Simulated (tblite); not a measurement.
**Question.** Write Cartesian coordinates for `O=Cc1c2ccccc2c(F)c2ccccc12` as optimised with GFN2-xTB.

**Answer.** 
```
atom  x, y, z in Å
O1     1.284    3.056    1.202
C2     0.362    2.548    0.609
C3     0.169    1.126    0.309
C4     1.284    0.270    0.147
C5     2.622    0.691    0.349
C6     3.669   -0.166    0.176
C7     3.459   -1.500   -0.224
C8     2.194   -1.947   -0.450
C9     1.084   -1.084   -0.271
C10   -0.219   -1.523   -0.490
F11   -0.409   -2.797   -0.890
C12   -1.342   -0.718   -0.301
C13   -2.652   -1.222   -0.499
C14   -3.738   -0.434   -0.274
C15   -3.558    0.888    0.175
C16   -2.309    1.401    0.370
C17   -1.144    0.634    0.118
H18   -0.438    3.195    0.200
H19    2.807    1.705    0.661
H20    4.678    0.179    0.346
H21    4.305   -2.157   -0.355
H22    2.008   -2.962   -0.767
H23   -2.764   -2.246   -0.823
H24   -4.736   -0.817   -0.423
H25   -4.426    1.499    0.374
H26   -2.213    2.407    0.744
```

Orientation and origin are arbitrary. Atoms count from 1 in this order. The 6-membered ring C4–C5–C6–C7–C8–C9 has internal angles of 117.1° to 121.3°; it is planar, 0.00 Å rms from its mean plane, widest ring torsion 1°. The 6-membered ring C12–C13–C14–C15–C16–C17 has internal angles of 116.7° to 121.6° (sum 720°, against 720° for a flat polygon); it is planar, 0.01 Å rms from its mean plane, widest ring torsion 3°. The C–C distances run from 1.361 Å (C7–C8, aromatic) to 1.466 Å (C2–C3, drawn single), a spread of 0.105 Å. The 6-membered ring C3–C4–C9–C10–C12–C17 has internal angles of 118.3° to 123.4°; it is almost planar, 0.01 Å rms from its mean plane, widest ring torsion 3°.

Bonds between heavy atoms (Å): O1=C2 1.208, C2–C3 1.466, C3–C4 1.415, C4–C5 1.417, C5–C6 1.364, C6–C7 1.408, C7–C8 1.361, C8–C9 1.418, C9–C10 1.392, C10–F11 1.349, C10–C12 1.394, C12–C13 1.417, C13–C14 1.361, C14–C15 1.407, C15–C16 1.364, C16–C17 1.418, C3–C17 1.415, C4–C9 1.431, C12–C17 1.430.

The geometry is computed with GFN2-xTB (gas phase).

Point group: C1 (no symmetry element, even within 0.4 Å). Its GFN2-xTB frequencies are all real (lowest 47 cm⁻¹). The numbers are those of one conformer (O1–C2–C3–C4 -29°). 2 starts were optimised and ended at 0.00 and 0.03 kcal/mol (GFN2-xTB); the lowest of these is shown.

Wall time of the runs with 26 atoms in the input: GFN2-xTB geometry optimisation, 1.8 s; GFN2-xTB harmonic vibrations run, 2 s. They ran on one thread of Arm Neoverse V1. This isn't a like-for-like benchmark. The hosts were shared with other jobs.
